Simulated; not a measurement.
CH9NSSi2 can be A, `C[SiH](S)N[SiH3]`, or B, `NC[SiH2]S[SiH3]`.

Program: an electronic-structure code. Geometries: PBE0-D4/def2-TZVP. ΔE: electronic, gas phase. CCSD(T)/CBS adds triple-zeta CCSD(T) − MP2 to the extrapolated MP2 energy (def2 sets, frozen cores). DFT in def2-TZVPP. B3LYP here is the variant with VWN-RPA as its local correlation; programs differ in this. Each species was taken in one conformer, which may not be the lowest.

**Question.** Which is lower in electronic energy at CCSD(T)/CBS, and by how much? (Best estimate.)

**Answer.** The program gave: A, by 35.7 kcal/mol.

**Question.** Give E(B) − E(A) in kcal/mol with CCSD/def2-TZVPP, MP2/def2-TZVPP, HF/def2-TZVPP, B3LYP-D4, r2SCAN-D4, ωB97M-V, PBE0-D4. (An estimate is asked.)

**Answer.** The program gave: CCSD/def2-TZVPP 36.5, MP2/def2-TZVPP 36.8, HF/def2-TZVPP 38.4, B3LYP-D4 35.1, r2SCAN-D4 34.7, ωB97M-V 35.6, PBE0-D4 32.4. None reverses the order clearly.

Largest T1 diagnostic: 0.011.

From PBE to PBE0 (25 % exact exchange), in def2-TZVPP and without D4, E(B) − E(A) moves by +1.9 kcal/mol. In def2-TZVPP, CCSD(T) changes the Hartree–Fock value by −2.6 kcal/mol (the triples alone add −0.7 kcal/mol) and MP2 changes it by −1.6 kcal/mol.

Wall-clock times of runs on species here (14 atoms): PBE0-D4/def2-TZVPP single point (2 runs), 1.9 to 2.6 s each; PBE0-D4/def2-TZVP relaxation (2 runs), 42 to 82 s each. They ran on one NVIDIA H100 GPU, with 2 threads of AMD EPYC 7R13. The hosts and some GPUs were shared, so the times are rough. The program was a development build.
